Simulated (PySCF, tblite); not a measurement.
Species: C₅H₁₄GaNO.
Structure used (GFN2-xTB), in Å, numbered top down from 1:
```
atom  x, y, z in Å
C1    -0.6396    0.4761   -1.7962
C2    -0.3138   -0.1960   -0.6993
Ga3   -1.1533   -0.8390    1.0129
N4    -3.1037    0.1532    0.7199
C5     1.0633   -0.7947   -0.5390
O6     0.8886   -1.6375    0.6094
C7     2.1593    0.2492   -0.3086
C8     1.8388    1.1740    0.8577
H9    -1.6207    0.9122   -1.9220
H10    0.0468    0.6350   -2.6214
H11   -1.7860   -2.2405    1.1163
H12   -0.8397   -0.1303    2.3463
H13   -3.5110   -0.2042   -0.1414
H14   -2.9948    1.1600    0.6244
H15   -3.7536   -0.0302    1.4799
H16    1.3427   -1.4222   -1.4011
H17    1.7279   -2.0189    0.8928
H18    2.2656    0.8296   -1.2269
H19    3.1092   -0.2654   -0.1257
H20    1.6952    0.6009    1.7734
H21    2.6474    1.8843    1.0145
H22    0.9210    1.7237    0.6558
```

Jobs on this species (22 atoms, 90 electrons) with PySCF (density fitting) and tblite. Hardware of each: an Intel Xeon at 2.50 GHz with one thread (shared host). Other jobs ran on the host; a repeat could differ by tens of per cent or more.

```
level and settings                                                                        work  basis functions  SCF cycles  wall time
          GFN2-xTB                                               Hessian by finite differences                –           –          –
          GFN2-xTB                                                           L-BFGS relaxation                –           –          –
     PBE0/pcSseg-1  shieldings, charges and field gradients, density and orbital grids written              230          12    4.7 min
```

Fill in the missing figures.
